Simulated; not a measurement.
`CC/C=[CH]/[AlH2]` + `[CH3][GeH]([F])[F]` → `[CH3][Ge]([F])([F])[AlH2]` + `C=CCC`  (formal exchange of groups at the Al–C bond)

Isolated molecules relaxed with PBE0-D4/def2-TZVP; ΔE leaves out vibrations. CCSD(T)/CBS is the MP2 limit (def2-TZVPP, def2-QZVPP) plus CCSD(T) − MP2 in def2-TZVPP, frozen cores. DFT in def2-TZVPP. B3LYP here is the variant with VWN-RPA as its local correlation; programs differ in this. For Ge outer-core shells are correlated without core-valence functions, which leaves a few kJ/mol of doubt a bond. Scalar relativity is left out up to krypton. One conformer a species, not always the lowest.

```tsv
level	ΔE (kcal/mol)	difference from CCSD(T)/CBS
r2SCAN-D4	-2.3	0.1
PBE0-D4	-3.6	-1.2
B3LYP-D4	-3.5	-1.1
ωB97M-V	-1.9	0.5
B2PLYP	-2.3	0.1
PBE	-4.8	-2.4
r2SCAN	-2.4	0.0
PBE0	-3.7	-1.3
MP2/def2-TZVPP	-0.2	2.2
SCS-MP2/def2-TZVPP	-0.7	1.7
CCSD/def2-TZVPP	-1.9	0.5
CCSD(T)/def2-TZVPP	-1.7	0.7
MP2/def2-QZVPP	-0.5	1.9
HF/CBS(def2)	-0.8	1.6
MP2/CBS(def2)	-0.9	1.5
CCSD/CBS(def2)	-2.6	-0.2
CCSD(T)/CBS	-2.4	0
```

Largest T1 diagnostic among the species: 0.012.

From PBE to PBE0 (25 % exact exchange), in def2-TZVPP and without D4, ΔE moves by +1.1 kcal/mol.

CCSD(T)/CBS has its own doubt, a few kJ/mol and more with outer-core shells, so smaller differences from it don't rank the levels.

Wall times of runs on species here (8 to 14 atoms): PBE0-D4/def2-TZVPP single point (4 runs), 1.9 to 4 s each; B97M-V/def2-TZVPP single point (3 runs), 5.5 to 11 s each; MP2/def2-QZVPP single point (4 runs), 20 to 33 s each; CCSD(T)/def2-TZVPP single point (4 runs), 93 s to 4.2 min each. They ran on 2 to 4 threads of Arm Neoverse V1 (where recorded). Some hosts were shared, so the times are rough. The program was a development build.
